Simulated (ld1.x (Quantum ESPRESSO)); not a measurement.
Scattering properties, ultrasoft potential for Rn (Z = 86)

Rn (Z = 86), ultrasoft, made with ld1.x (Quantum ESPRESSO) 7.5 (PW91, scalar-relativistic). Core [Kr] 4d10 4f14, reference 5s2 5p6 5d10 6s2 6p5 (charge +1). Waves: 5s (bound): rcut 1.20, rcutus 1.55 bohr; 6s (bound): rcut 1.20, rcutus 1.55 bohr; 5p (bound): rcut 1.10, rcutus 1.30 bohr; 6p (bound): rcut 1.10, rcutus 1.30 bohr; 5d (bound): rcut 1.45, rcutus 1.85 bohr; 5d channel at -3.5 Ry: rcut 1.45, rcutus 1.85 bohr. Local part: all-electron potential smoothed inside 1.20 bohr (lloc = -2). Core correction: Bessel-smoothed model core inside 1.10 bohr. Augmentation charge: built from norm-conserving waves at rcut, not smoothed further.

The phase is arctan(r·u′/u) with u = r·R(r), unwrapped; energies in Ry, scanned from -18 to 5 Ry. A pole is an energy at which the radial function vanishes at the test radius. The pseudo phase is shifted by a multiple of π to meet the all-electron one at the reference energy, and phase errors are pseudo minus all-electron; the curves can meet again beyond the range given. Levels narrower than the energy grid can be missing from the lists of poles.

| channel | radius (bohr) | reference energy (Ry) | poles, all-electron | poles, pseudo | unbroken range about the reference energy with phases within 0.05 rad | phase error 1 Ry above the reference energy (rad) |
| --- | --- | --- | --- | --- | --- | --- |
| s | 1.99 | -2.27 | -15.49, 0.85 | -14.83 | not even at the reference energy | +1.026 |
| p | 1.99 | -1.18 | -10.02, 3.88 | -9.51, -0.22 | not even at the reference energy | -0.862 |
| d | 1.99 | -4.09 | -3.74 | -3.41, -0.38 | not even at the reference energy | +0.060 |

A Bessel basis up to 400 Ry misses an occupied level by 3.46 Ry, so cutoffs and ghosts were not judged. Its overlap operator is not positive definite in a basis up to 400 Ry (lowest eigenvalue p -0.35), so the file is unfit for use: the generalised eigenproblem breaks down once the basis is large enough, and its test numbers describe a broken file. The potential misses its own reference levels by up to 9.1 eV, so it is not fit for use.

Phases in the d channel:

```csv
E (Ry),all-electron,pseudo
-18.00,1.447,1.444
-17.04,1.443,1.439
-16.08,1.438,1.435
-15.12,1.434,1.430
-14.16,1.428,1.424
-13.20,1.422,1.418
-12.24,1.415,1.410
-11.28,1.407,1.402
-10.32,1.398,1.392
-9.36,1.386,1.379
-8.40,1.371,1.364
-7.44,1.350,1.342
-6.48,1.317,1.309
-5.52,1.247,1.243
-4.56,0.741,0.952
-3.60,-1.618,-1.486
-2.64,-1.756,-1.715
-1.68,-1.831,-1.808
-0.72,-1.917,-2.156
0.24,-2.057,-4.949
1.20,-2.368,-5.056
2.16,-3.205,-5.172
3.12,-4.068,-5.351
4.08,-4.391,-5.675
```

The run behind this needed 9.9 s (wall time) on one thread (processor not recorded).
